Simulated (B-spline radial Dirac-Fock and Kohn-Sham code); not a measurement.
**Core and valence levels of Cf⁸⁺**

System: californium as Cf⁸⁺ in the configuration [Rn] 5f4; nuclear rms radius 5.8435 fm (A = 251).

Level of theory: Dirac-Fock energy differences between relaxed states, corrected for Breit and QED terms; a B-spline atomic structure program. Electron correlation is not included. Energies are counted from the vacuum level.

All terms are in eV, carry their sign (relaxation lowers the binding energy) and add up to the binding energy; ⟨r⟩ is the mean radius of the orbital in the initial state.

```
subshell  −ε (Koopmans)  relaxation    Gaunt  retardation      QED  binding energy  ⟨r⟩ (bohr)
      1s       136107.2     -107.52  -664.92        64.80  -321.62        135077.9       0.012
      2s        26360.4      -62.81   -83.75         6.69   -55.50         26165.1       0.051
   2p1/2        25455.8      -69.19  -140.31        12.61    -6.15         25252.7       0.041
   2p3/2        20185.1      -61.67   -85.68        21.18    -7.63         20051.2       0.052
      3s         6979.5      -34.36   -17.04         1.40   -13.00          6916.5       0.133
   3p1/2         6566.5      -36.16   -28.31         2.03    -1.83          6502.2       0.125
   3p3/2         5320.6      -32.05   -16.75         4.37    -2.09          5274.1       0.145
   3d3/2         4680.2      -36.03   -12.54         1.25     0.88          4633.7       0.125
   3d5/2         4438.9      -34.72    -8.83         1.37     0.30          4397.0       0.130
      4s         1990.0      -14.90    -4.04         0.33    -3.52          1967.8       0.288
   4p1/2         1798.7      -15.15    -6.82         0.46    -0.40          1776.8       0.286
   4p3/2         1459.4      -13.06    -3.61         1.07    -0.49          1443.3       0.323
   4d3/2         1157.5      -13.49    -2.14         0.17     0.28          1142.3       0.317
   4d5/2         1096.2      -12.90    -1.23         0.21     0.13          1082.4       0.328
   4f5/2          698.2      -14.02     0.01        -0.12     0.27           684.3       0.312
   4f7/2          681.6      -13.70     0.43        -0.11     0.21           668.4       0.318
      5s          571.6       -5.05    -0.92         0.06    -0.91           564.8       0.590
   5p1/2          490.8       -4.84    -1.54         0.08    -0.07           484.4       0.609
   5p3/2          403.8       -3.92    -0.72         0.25    -0.09           399.3       0.682
   5d3/2          280.9       -3.43    -0.27         0.01     0.09           277.3       0.744
   5d5/2          267.3       -3.20    -0.08         0.02     0.06           264.1       0.768
      5f          134.1       -1.97     0.19        -0.04     0.06           132.3       0.966
      6s          182.4       -0.80    -0.21         0.01    -0.23           181.2       1.213
   6p1/2          152.1       -0.74    -0.33         0.01    -0.01           151.1       1.293
   6p3/2          131.7       -0.51    -0.15         0.05    -0.01           131.1       1.447
```

For the deepest level, K (1s), the Breit terms make up -0.444 % of the binding energy, QED -0.238 % and orbital relaxation -0.080 %.

Spin-orbit splittings: 2p 5201.5 eV, 3p 1228.1 eV, 3d 236.7 eV, 4p 333.5 eV, 4d 59.87 eV, 4f 15.88 eV, 5p 85.12 eV, 5d 13.19 eV.

Values without a named source are computed, but for edge energies of neutral atoms, which are taken from tables.
